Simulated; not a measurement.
Exchange energies: the exact (Fock) value of the Kohn-Sham orbitals and density-functional approximations, in hartree. Species: C4+ [He]; Cm+ [Rn] 5f7 7s2; Eu [Xe] 4f7 6s2; Cu [Ar] 3d10 4s1. All-electron calculation, non-relativistic Kohn-Sham, exchange-only LDA, spin-polarised, spherical densities, point nucleus. Program: a radial shooting solver on a logarithmic mesh with Libxc functionals. Every spin shell is full or empty, so the densities are truly spherical. Functionals are evaluated on that one density, not self-consistently.

functional       C4+       Cm+        Eu        Cu
exact       -3.49162  -462.002  -230.132  -65.4144
LDA          -2.9996   -445.84   -220.49   -61.758
PBE          -3.4294   -460.49   -229.61   -65.473
PBEsol       -3.2786   -454.32   -225.80   -63.951
revPBE       -3.4805   -460.83   -229.86   -65.620
OPTX         -3.4778   -471.73   -234.02   -66.158
B86b         -3.4628   -461.96   -230.49   -65.812
G96          -3.4857   -464.22   -231.43   -65.935
APBE         -3.4839   -463.00   -231.14   -66.075
TPSS         -3.4966   -459.84   -229.63   -65.736
revTPSS      -3.4959   -457.91   -228.34   -65.245
TASK         -3.4971   -454.11   -225.55   -63.857

Run times: 4 timed runs behind this needed 0.1 to 0.48 s of wall time each, on one thread (processor not recorded).
